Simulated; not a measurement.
Reactions of CH$_{5}$NZn, SMILES `[CH3][Zn][NH2]`.

Gas-phase electronic energies from the program, PBE0-D4/def2-TZVP geometries. CCSD(T)/CBS is the MP2 limit (def2-TZVPP, def2-QZVPP) plus CCSD(T) − MP2 in def2-TZVPP, frozen cores. This one scheme is used for every species. For Br outer-core shells are correlated without core-valence functions, which leaves a few kJ/mol of doubt a bond. Scalar relativity is left out up to krypton. One conformer a species, not always the lowest.

```tsv
reaction	CCSD(T)/CBS(def2) (kJ/mol)
`[CH3][Zn][NH2]` + `CCl` → `[CH3][Zn][CH2]Cl` + NH₃	?
`[CH3][Zn][NH2]` + ethane → `C[CH2][Zn][NH2]` + CH₄	11
`[CH3][Zn][NH2]` + `C=CC(F)Cl` → `C=CC(C)(F)Cl` + `[NH2][ZnH]`	7
`[CH3][Zn][NH2]` + PH₃ → `[CH3][Zn][PH2]` + NH₃	?
`[CH3][Zn][NH2]` + `Cl[Si]Br` → `[NH2][Zn][Br]` + `C[Si]Cl`	-30
`[CH3][Zn][NH2]` + `F[SiH2][SiH2]Cl` → `[CH3][Zn][SiH2]Cl` + `N[SiH2]F`	-84
`[CH3][Zn][NH2]` + `CB(N)O` → `CNB(C)O` + `[NH2][ZnH]`	72
```

(1) Fill in the missing values. (Best estimate.)

Largest T1 diagnostic: 0.016, for `[NH2][ZnH]`.

Results:

(1) The calculation gave: `[CH3][Zn][NH2]` + `CCl` → `[CH3][Zn][CH2]Cl` + NH₃: +36.4 kJ/mol; `[CH3][Zn][NH2]` + PH₃ → `[CH3][Zn][PH2]` + NH₃: -35.7 kJ/mol.

Wall-clock times of runs on species here (3 to 13 atoms): PBE0-D4/def2-TZVPP single point (20 runs), 0.25 to 5.5 s each; PBE0-D4/def2-TZVP vibrational analysis (16 runs), 1.7 s to 2.7 min each. They ran on 2 to 4 threads of various AMD EPYC, Arm Neoverse and Intel Xeon processors (where recorded). Some hosts were shared, and the program was a development build.
